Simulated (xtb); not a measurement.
xtb input (GFN1-xTB):

```bash
xtb mol.xyz --gfn 1 --opt tight --chrg 0 --uhf 0
```
mol.xyz:
```
14

F      0.99177048    -1.63084112    -0.42679355
H      0.45299318    -1.31696039     0.31741855
C      1.09239545     2.06222605    -1.09747924
O      0.14731497     0.99981911    -0.99749181
H      1.94567139     1.90875577    -0.43056620
H      0.57869861     2.97770548    -0.80889324
H      1.45458147     2.17293305    -2.12299771
H      0.58515938     0.16224384    -1.21752838
C     -1.82469020    -0.88855528     1.34851198
O     -0.47308921    -0.44333238     1.22324520
H     -2.43632756    -0.12821624     1.83876545
H     -1.81401722    -1.78456696     1.96606638
H     -2.25889196    -1.13033298     0.37491417
H     -0.43383941     0.32208992     0.61173937
```

Output:

```
           -------------------------------------------------
          |                Calculation Setup                |
           -------------------------------------------------

molecular fragmentation (1/2 indicates fragments):
11222222222222
# atoms in fragment 1/2:     2    12
 fragment masses (1/2) :       20.01       64.08
CMA distance (Bohr)    :   4.597
constraining FC (au)   :  0.0500

           -------------------------------------------------
          |                 G F N 1 - x T B                 |
           -------------------------------------------------

        Reference                      10.1021/acs.jctc.7b00118
      * Hamiltonian:
        H0-scaling (s, p, d)           1.850000    2.250000    2.000000
        zeta-weighting                 0.000000
      * Dispersion:
        s8                             2.400000
        a1                             0.630000
        a2                             5.000000
        s9                             0.000000
      * Repulsion:
        kExp                           1.500000
        rExp                           1.000000
      * Coulomb:
        alpha                          2.000000
        third order                    atomic
        anisotropic                    false
      * Halogen bond correction:
        rad-scale                      1.300000
        damping                        0.440000

          ...................................................
          :                      SETUP                      :
          :.................................................:
          :  # basis functions                  38          :
          :  # atomic orbitals                  38          :
          :  # shells                           28          :
          :  # electrons                        36          :
          :  # halogen bonds                     0          :
          :  max. iterations                   250          :
          :  Hamiltonian                  GFN1-xTB          :
          :  restarted?                      false          :
          :  GBSA solvation                  false          :
          :  PC potential                    false          :
          :  electronic temp.          300.0000000     K    :
          :  accuracy                    1.0000000          :
          :  -> integral cutoff          0.2500000E+02      :
          :  -> integral neglect         0.1000000E-07      :
          :  -> SCF convergence          0.1000000E-05 Eh   :
          :  -> wf. convergence          0.2000000E-04 e    :
          :  Broyden damping             0.4000000          :
          :  net charge                          0          :
          :  unpaired electrons                  0          :
          ...................................................

 iter      E             dE          RMSdq      gap      omega  full diag
[...]
        15        2.0000           -0.4874392             -13.2639
        16        2.0000           -0.4841340             -13.1740
        17        2.0000           -0.4753875             -12.9360
        18        2.0000           -0.4669766             -12.7071 (HOMO)
        19                         -0.1496594              -4.0724 (LUMO)
        20                         -0.1411107              -3.8398
        21                         -0.1259166              -3.4264
        22                         -0.0916892              -2.4950
        23                         -0.0813158              -2.2127
        24                         -0.0811001              -2.2068
        25                         -0.0740982              -2.0163
        26                         -0.0467823              -1.2730
        27                         -0.0348364              -0.9479
        28                          0.0880669               2.3964
        29                          0.1090511               2.9674
       ...                                ...                  ...
        38                          0.4333116              11.7910
      -------------------------------------------------------------
                  HL-Gap            0.3173172 Eh            8.6346 eV
             Fermi-level           -0.3083180 Eh           -8.3898 eV

  Mulliken/CM5 charges         n(s)   n(p)   n(d)
     1F    -0.50228 -0.56801   1.849  5.653  0.000
     2H     0.40610  0.51772   0.594  0.000  0.000
     3C     0.17550  0.05042   0.966  2.858  0.000
     4O    -0.58120 -0.81947   1.702  4.879  0.000
     5H     0.01685  0.07430   0.983  0.000  0.000
     6H     0.02811  0.08743   0.972  0.000  0.000
     7H     0.01765  0.07500   0.982  0.000  0.000
     8H     0.35985  0.53453   0.640  0.000  0.000
     9C     0.17108  0.04399   0.971  2.858  0.000
    10O    -0.55160 -0.81462   1.709  4.843  0.000
    11H     0.02482  0.08262   0.975  0.000  0.000
    12H     0.03868  0.09807   0.961  0.000  0.000
    13H     0.02717  0.08541   0.973  0.000  0.000
    14H     0.36928  0.55262   0.631  0.000  0.000

Wiberg/Mayer (AO) data.
largest (>0.10) Wiberg bond orders for each atom

 ---------------------------------------------------------------------------
     #   Z sym  total        # sym  WBO       # sym  WBO       # sym  WBO
 ---------------------------------------------------------------------------
     1   9 F    0.777 --     2 H    0.666
     2   1 H    0.845 --     1 F    0.666    10 O    0.174
     3   6 C    3.918 --     6 H    0.988     5 H    0.984     7 H    0.984
                             4 O    0.959
     4   8 O    1.941 --     3 C    0.959     8 H    0.841
     5   1 H    1.010 --     3 C    0.984
     6   1 H    1.016 --     3 C    0.988
     7   1 H    1.011 --     3 C    0.984
     8   1 H    0.894 --     4 O    0.841
     9   6 C    3.906 --    12 H    0.988    11 H    0.985    13 H    0.985
                            10 O    0.947
    10   8 O    2.044 --     9 C    0.947    14 H    0.813     2 H    0.174
    11   1 H    1.010 --     9 C    0.985
    12   1 H    1.013 --     9 C    0.988
    13   1 H    1.008 --     9 C    0.985
    14   1 H    0.889 --    10 O    0.813
 ---------------------------------------------------------------------------

Topologies differ in total number of bonds
Writing topology from bond orders to xtbtopo.mol

 dipole moment from electron density (au)
     X       Y       Z
  -0.5133   0.7698   0.0942  total (Debye):    2.364

           -------------------------------------------------
          |                Geometry Summary                 |
           -------------------------------------------------

      molecular mass/u    :       84.0901516
   center of mass at/Å    :        0.0072312      -0.0351403       0.0101192
  moments of inertia/u·Å² :        0.9835279E+02   0.2465488E+03   0.3133525E+03
rotational constants/cm⁻¹ :        0.1713996E+00   0.6837443E-01   0.5379766E-01

 * 10 selected distances

     #   Z          #   Z                                           value/Å
     3   6 C        4   8 O                                       1.4133861
     3   6 C        5   1 H                                       1.0984640
     3   6 C        6   1 H                                       1.0926577
     3   6 C        7   1 H                                       1.0981392
     4   8 O        8   1 H                                       0.9752951 (min)
     9   6 C       10   8 O                                       1.4184522 (max)
     9   6 C       11   1 H                                       1.0961652
     9   6 C       12   1 H                                       1.0916620
     9   6 C       13   1 H                                       1.0968082
Note: The following floating-point exceptions are signalling: IEEE_DENORMAL
normal termination of xtb
    10   8 O       14   1 H                                       0.9834866

 * 3 distinct bonds (by element types)

   Z      Z             #   av. dist./Å        max./Å        min./Å
   1 H    6 C           6     1.0956494     1.0984640     1.0916620
   1 H    8 O           2     0.9793909     0.9834866     0.9752951
   6 C    8 O           2     1.4159191     1.4184522     1.4133861

optimized geometry written to: xtbopt.xyz

           -------------------------------------------------
          | TOTAL ENERGY              -23.612253880039 Eh   |
          | GRADIENT NORM               0.000253765238 Eh/α |
          | HOMO-LUMO GAP               8.634641429763 eV   |
           -------------------------------------------------

------------------------------------------------------------------------
------------------------------------------------------------------------
 total:
 SCF:
 ANC optimizer:
```
